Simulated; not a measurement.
Removal energies from the livermorium ion Lv10+, [Rn] 5f14 6d6, by Delta-SCF beside the eigenvalue of the level emptied. Calculated with a radial shooting solver on a logarithmic mesh with Libxc functionals: scalar-relativistic Kohn-Sham, r2SCAN, spin-polarised, spherical densities, finite nucleus; meta-GGA in the generalised Kohn-Sham scheme; Fermi nuclear charge, rms radius of each element as measured or else 0.836 A^(1/3) + 0.57 fm. Open shells are filled with parallel spins first.

\begin{tabular}{lrrr}
removed from & final configuration & Delta-SCF (eV) & -eigenvalue (eV) \\ \hline
6d & [Rn] 5f14 6d5 & 162.31 & 154.27 \\
6p & [Hg] 5f14 6p5 6d6 & 240.66 & 231.16 \\
5f & [Rn] 5f13 6d6 & 283.19 & 269.15 \\
6s & [Xe] 4f14 5d10 5f14 6s1 6p6 6d6 & 343.53 & 332.62 \\
\end{tabular}

Timing: 5 timed runs behind this needed 0.23 to 0.38 s of wall time each (median 0.29 s), on one thread (processor not recorded).
